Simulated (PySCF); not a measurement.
A PySCF script (with the pyscf-properties extension) for the NMR shieldings of `CC[C@@H]1CC[C@H]([GeH3])C1`, C7H16Ge, on a PBE0-D3(BJ)/def2-SVP geometry:

```python
import basis_set_exchange as bse
import numpy as np
from pyscf import gto, dft
from pyscf.prop import nmr

atoms = """
C    -2.934263    1.197040    0.201196
C    -1.523870    1.355121    0.747068
C    -0.435375    0.859928   -0.198327
C    -0.437707   -0.672988   -0.437217
C     1.003011   -1.151928   -0.186252
C     1.863620    0.104152   -0.353648
Ge    3.669858   -0.038416    0.391509
C     0.988156    1.180242    0.287360
H    -3.168114    0.143176   -0.014960
H    -3.061771    1.760682   -0.737245
H    -3.688756    1.563460    0.913823
H    -1.336572    2.417805    0.980946
H    -1.429270    0.814677    1.706540
H    -0.579193    1.363297   -1.170764
H    -0.750500   -0.905293   -1.466563
H    -1.152691   -1.185320    0.226421
H     1.306679   -1.975413   -0.849778
H     1.097752   -1.526404    0.847940
H     1.970902    0.327681   -1.430553
H     3.570503   -0.308187    1.908139
H     4.461502    1.266302    0.171669
H     4.444782   -1.198564   -0.266579
H     1.299399    2.206841    0.038870
H     1.028663    1.088919    1.388711
"""
names = dict.fromkeys(["C", "Ge", "H"], "pcSseg-1")
basis = {el: gto.basis.parse(bse.get_basis(n, elements=[el], fmt="nwchem")) for el, n in names.items()}
mol = gto.M(atom=atoms, basis=basis, charge=0, verbose=0)
mf = dft.RKS(mol, xc="PBE0")
mf.grids.level = 2
mf.grids.alignment = dft.numint.BLKSIZE   # the property module wants whole blocks of grid points
mf.conv_tol = 1e-9
mf.kernel()

calc = nmr.RKS(mf)   # GIAO
C = mf.mo_coeff
Co = C[:, mf.mo_occ > 0]
resp = mf.gen_response(singlet=True, hermi=2)
def vind(x):   # induced exchange potential for any number of trial vectors
    d = np.einsum("pi,xij,qj->xpq", C, 2 * x.reshape(-1, C.shape[1], Co.shape[1]), Co, optimize=True)
    return np.einsum("xpq,pi,qj->xij", resp(d - d.transpose(0, 2, 1)), C, Co, optimize=True).ravel()
mo1, _ = nmr.rhf.solve_mo1(calc, with_cphf=vind)
sigma = calc.kernel(mo1)
for i, s in enumerate(sigma):   # ppm
    print("%2d %-2s %9.2f" % (i, mol.atom_pure_symbol(i), np.trace(s) / 3))
```

Q: What does it print?

A: 
```
 0 C     168.57
 1 C     151.72
 2 C     140.37
 3 C     151.88
 4 C     150.97
 5 C     158.10
 6 Ge   1538.41
 7 C     141.67
 8 H      30.27
 9 H      30.46
10 H      30.15
11 H      29.76
12 H      30.44
13 H      29.69
14 H      29.53
15 H      30.08
16 H      29.51
17 H      30.04
18 H      30.21
19 H      27.76
20 H      27.36
21 H      27.37
22 H      29.43
23 H      30.51
```

These numbers come from an equivalent density-fitted implementation of the same equations, which agrees with the script to about 0.01 ppm for H and up to a few tenths of a ppm for heavy atoms, so last digits may differ.

Q: Turn these shieldings into chemical shifts. Chemical shifts δ = σref − σ; ¹³C (σref 184.41), ¹H (σref 31.27) against TMS; ⁷³Ge (σref 1330.28) against GeMe4, all at this level.

A: Averaging equivalent atoms: C 2: 44.0; C 7: 42.7; C 4: 33.4; C 1: 32.7; C 3: 32.5; C 5: 26.3; C 0: 15.8; Ge 6: -208; H 19/20/21: 3.77; H 22: 1.83; H 16: 1.76; H 14: 1.73; H 13: 1.58; H 11: 1.50; H 17: 1.23; H 15: 1.18; H 18: 1.06; H 8/9/10: 0.97; H 12: 0.83; H 23: 0.76 ppm. 

Relativistic effects, spin–orbit coupling among them, are left out; they matter for Ge and for the light atoms bonded to it.

Size and cost of the density-fitted run: 240 basis functions, 100 s wall time on 1 thread of an Arm Neoverse N1, shared host; peak memory 1.3 GiB.
